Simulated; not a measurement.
Trend from Hf2+ to Rn2+: ionisation energy by Delta-SCF between NIST ground configurations, and size. Method: scalar-relativistic Kohn-Sham, SCAN, spin-polarised, spherical densities, finite nucleus; open shells are filled with parallel spins first (spin-orbit coupling, left out, can overturn this in heavy ions); meta-GGA in the generalised Kohn-Sham scheme; Fermi nuclear charge, rms radius of each element as measured or else 0.836 A^(1/3) + 0.57 fm; computed with a radial shooting solver on a logarithmic mesh with Libxc functionals.

species       configuration  configuration of the ion  IE (eV)  NIST (eV)       kind  -e(HOMO) (eV)  outermost  <r> outermost (bohr)
Hf2+          [Xe] 4f14 5d2             [Xe] 4f14 5d1   22.239      22.55     theory    17.297 (5d)         5d                  2.09
Ta2+          [Xe] 4f14 5d3             [Xe] 4f14 5d2   24.427         23     theory    19.230 (5d)         5d                  1.97
W2+           [Xe] 4f14 5d4             [Xe] 4f14 5d3   26.548       26.0  semi-emp.    21.095 (5d)         5d                  1.86
Re2+          [Xe] 4f14 5d5             [Xe] 4f14 5d4   28.628         27     theory    22.926 (5d)         5d                  1.76
Os2+          [Xe] 4f14 5d6             [Xe] 4f14 5d5   26.226         25     theory    20.872 (5d)         5d                  1.71
Ir2+          [Xe] 4f14 5d7             [Xe] 4f14 5d6   28.782         28     theory    23.027 (5d)         5d                  1.63
Pt2+          [Xe] 4f14 5d8             [Xe] 4f14 5d7   31.099         29     theory    25.069 (5d)         5d                  1.56
Au2+          [Xe] 4f14 5d9             [Xe] 4f14 5d8   33.332         30     theory    27.064 (5d)         5d                  1.49
Hg2+         [Xe] 4f14 5d10             [Xe] 4f14 5d9   35.548      34.49       exp.    29.030 (5d)         5d                  1.43
Tl2+     [Xe] 4f14 5d10 6s1            [Xe] 4f14 5d10   30.410     29.852       exp.    26.187 (6s)         6s                  2.27
Pb2+                   [Hg]        [Xe] 4f14 5d10 6s1   32.135     31.937       exp.    27.898 (6s)         6s                  2.17
Bi2+               [Hg] 6p1                      [Hg]   23.694     25.571       exp.    19.759 (6p)         6p                  2.60
Po2+               [Hg] 6p2                  [Hg] 6p1   26.353         27  semi-emp.    22.283 (6p)         6p                  2.45
At2+               [Hg] 6p3                  [Hg] 6p2   29.037      26.58  semi-emp.    24.591 (6p)         6p                  2.33
Rn2+               [Hg] 6p4                  [Hg] 6p3   28.472         29  semi-emp.    24.142 (6p)         6p                  2.25

Reference values: NIST Atomic Spectra Database (exp. = measured, semi-emp. = semi-empirical, theory = theoretical value adopted there). Open shells are spherical and high-spin; term and fine-structure splittings are not resolved. Spin-orbit splitting is averaged out at the scalar-relativistic level.

Timing: 30 timed runs behind this needed 0.32 to 0.54 s of wall time each (median 0.32 s), on one thread (processor not recorded).
